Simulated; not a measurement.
Ionisation ladder of tellurium, from Te I to Te XXII. Each ion is in the ground configuration listed by NIST, and IE = E(next ion) - E(this ion). Calculated with a radial shooting solver on a logarithmic mesh with Libxc functionals: scalar-relativistic Kohn-Sham, BLYP, spin-polarised, spherical densities, finite nucleus; open shells are filled with parallel spins first (spin-orbit coupling, left out, can overturn this in heavy ions); Fermi nuclear charge, rms radius 4.7423 fm.

species       configuration  E (hartree)  IE, Delta-SCF (eV)  -e(HOMO) (eV)     HOMO  <r> HOMO (bohr)  IE, NIST (eV)    kind  error (eV)
Te I      [Kr] 4d10 5s2 5p4  -6794.94726               8.732          5.188  5p down             2.73          9.010    exp.      -0.278
Te II     [Kr] 4d10 5s2 5p3  -6794.62636              18.442         14.196    5p up             2.47           18.6    exp.      -0.158
Te III    [Kr] 4d10 5s2 5p2  -6793.94862              27.369         22.813    5p up             2.33          27.84    exp.      -0.471
Te IV     [Kr] 4d10 5s2 5p1  -6792.94285              36.787         32.021    5p up             2.23         37.416    exp.      -0.628
Te V          [Kr] 4d10 5s2  -6791.59095              58.972         53.345       5s             1.87             59    exp.      -0.328
Te VI         [Kr] 4d10 5s1  -6789.42376              71.739         65.830    5s up             1.81             69  theory      +2.639
Te VII            [Kr] 4d10  -6786.78741              124.14         113.53       4d            0.946          124.2    exp.        -0.1
Te VIII            [Kr] 4d9  -6782.22522              145.97         134.95  4d down            0.923            143  theory        +3.0
Te IX              [Kr] 4d8  -6776.86100              168.56         157.18  4d down            0.903            167  theory        +1.6
Te X               [Kr] 4d7  -6770.66644              191.87         180.15  4d down            0.884            191  theory        +0.8
Te XI              [Kr] 4d6  -6763.61547              215.83         203.79  4d down            0.866            215  theory        +0.8
Te XII             [Kr] 4d5  -6755.68370              247.33         234.58    4d up            0.845            245  theory        +2.3
Te XIII            [Kr] 4d4  -6746.59432              273.38         260.32    4d up            0.829            272  theory        +1.4
Te XIV             [Kr] 4d3  -6736.54776              300.03         286.68    4d up            0.815            299  theory        +1.0
Te XV              [Kr] 4d2  -6725.52179              327.24         313.62    4d up            0.801            328  theory        -0.8
Te XVI             [Kr] 4d1  -6713.49610              354.92         341.09    4d up            0.788            354  theory        +0.9
Te XVII                [Kr]  -6700.45291              465.85         451.26       4p            0.735            461  theory        +4.8
Te XVIII  [Ar] 3d10 4s2 4p5  -6683.33339              495.40         480.78  4p down            0.727            491  theory        +4.4
Te XIX    [Ar] 3d10 4s2 4p4  -6665.12779              524.99         510.36  4p down            0.719            522  theory        +3.0
Te XX     [Ar] 3d10 4s2 4p3  -6645.83484              563.49         548.07    4p up            0.710            555  theory        +8.5
Te XXI    [Ar] 3d10 4s2 4p2  -6625.12694              594.72         579.29    4p up            0.703            599  theory        -4.3
Te XXII   [Ar] 3d10 4s2 4p1  -6603.27136              625.75         610.50    4p up            0.696            633  theory        -7.3

Reference values: NIST Atomic Spectra Database (exp. = measured, semi-emp. = semi-empirical, theory = theoretical value adopted there). Errors are taken from the NIST values before rounding. The ionisation energy per charge of the ion left behind rises most, in proportion, at Te VII ([Kr] 4d10), from 11.956 to 17.735 eV. Against the entries that are not theoretical the mean signed error is -1.3 % and the largest -3.1 %. Open shells are spherical and high-spin; term and fine-structure splittings are not resolved. Spin-orbit splitting is averaged out at the scalar-relativistic level.

Time and hardware: 23 timed runs behind this took 0.15 to 0.25 s of wall time each (median 0.2 s), on one thread (processor not recorded).
